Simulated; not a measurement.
CH3B2FO can be A, `BB1OC1F`, or B, `FB1CBO1`.

Isolated molecules relaxed with PBE0-D4/def2-TZVP; ΔE leaves out vibrations. CCSD(T)/CBS adds triple-zeta CCSD(T) − MP2 to the extrapolated MP2 energy (def2 sets, frozen cores). Functionals use def2-TZVPP. B3LYP here is the variant with VWN-RPA as its local correlation; programs differ in this.

A:

Z-matrix (Å, degrees):
```
C
F 1 1.354
B 1 1.526 2 120.1
O 1 1.422 2 113.1 3 61.2
H 1 1.086 2 110.6 3 -168.8
B 3 1.641 1 155.7 2 -78.5
H 6 1.196 3 121.1 1 -93.9
H 6 1.195 3 121.1 1 81.8
```

B:

Z-matrix (Å, degrees):
```
B
C 1 1.570
B 1 1.914 2 52.9
F 1 1.311 2 137.5 3 169.6
O 1 1.394 2 99.2 3 -6.4
H 2 1.089 1 121.2 3 -117.6
H 2 1.093 1 114.1 3 109.1
H 3 1.192 1 167.5 2 152.0
```

Problem. Which isomer does CCSD(T)/CBS put lower? Give the gap. (Best estimate.)

Solution. The calculation gave: B, by 483.2 kJ/mol.

Problem. Give E(B) − E(A) in kJ/mol with CCSD(T)/def2-TZVPP, MP2/def2-TZVPP, BLYP-D4, B2PLYP, PBE0-D4, r2SCAN-D4, B3LYP-D4. (Best estimate.)

Solution. The calculation gave: CCSD(T)/def2-TZVPP -480.1, MP2/def2-TZVPP -497.1, BLYP-D4 -444.4, B2PLYP -475.0, PBE0-D4 -469.9, r2SCAN-D4 -468.2, B3LYP-D4 -463.3. None reverses the order clearly.

Problem. Does the order hold for the free energy at 298.15 K (harmonic terms from PBE0-D4)? (An estimate is asked.)

Solution. Computed: Yes: G(B) − G(A) = -474.3 kJ/mol.

Largest T1 diagnostic: 0.016.

From r2SCAN to r2SCAN0 (25 % exact exchange), in def2-TZVPP and without D4, E(B) − E(A) moves by −16.3 kJ/mol. At CCSD(T), def2-SVP lies −6.7 kJ/mol from the extrapolated value and def2-TZVPP +3.1 kJ/mol.

Wall-clock times of runs on species here (8 atoms): BLYP-D4/def2-TZVPP single point (2 runs), 2.4 to 2.6 s each; PBE0-D4/def2-TZVPP single point (2 runs), 2.8 to 3.1 s each; CCSD(T)/def2-SVP single point (2 runs), 3.9 to 4.1 s each; r2SCAN-D4/def2-TZVPP single point (2 runs), 4.6 to 5.5 s each; CCSD(T)/def2-TZVPP single point (2 runs), 85 s each; PBE0-D4/def2-TZVP vibrational analysis (2 runs), 1.8 to 1.9 min each. They ran on 2 threads of Arm Neoverse V1. The hosts were shared, so the times are rough. The program was a development build.
